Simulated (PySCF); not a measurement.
Compound: C7H9O (charge +1).
Numbering: `[CH3:1][CH2:2][CH2:3][C:4]#[C:5][CH2:6][C:7]#[O+:8]` (hydrogens: H9, H10, H11 on C1; H12, H13 on C2; H14, H15 on C3; H16, H17 on C6)

Structure optimised with GFN2-xTB, isolated species.

Problem. Give the optimised bond lengths and angles.

Solution. 
| bond | length (Å) | order |
| --- | --- | --- |
| C1–C2 | 1.521 | single |
| C2–C3 | 1.544 | single |
| C3–C4 | 1.428 | single |
| C4≡C5 | 1.208 | triple |
| C5–C6 | 1.476 | single |
| C6–C7 | 1.390 | single |
| C7≡O8 | 1.124 | triple |
| C1–H9, C1–H10, C1–H11 | 1.087 | single |
| C2–H12, C2–H13 | 1.091 | single |
| C3–H14, C3–H15 | 1.093 | single |
| C6–H16, C6–H17 | 1.097 | single |

Bonds in one row agree within 0.01 Å and their mean is given. Orders are formal, as drawn. A selection of angles:
| angle | degrees |
| --- | --- |
| C1–C2–C3 | 110.0 |
| C2–C3–C4 | 110.8 |
| C3–C4–C5 | 179.2 |
| C4–C5–C6 | 177.6 |
| C5–C6–C7 | 91.6 |
| C6–C7–O8 | 173.2 |

Dihedral angles: C1–C2–C3–C4 180° (antiperiplanar).

The 8 heavy atoms lie in one plane (0.001 Å rms). The 6 C–C bonds span 1.208 Å (C4≡C5, drawn triple) to 1.544 Å (C2–C3, drawn single), a spread of 0.336 Å.

Point group: Cs (every atom within 0.08 Å of its image). Stationary, but not proved a minimum.

One conformer stands for the species.

These are computed values.

The B3LYP/pcJ-1 indirect spin-spin coupling run behind this (17 atoms in its input) took 2.3 min of wall time on one thread of Arm Neoverse N1, with a peak memory of 1.3 GiB. The host was shared with other jobs, which can slow a run.
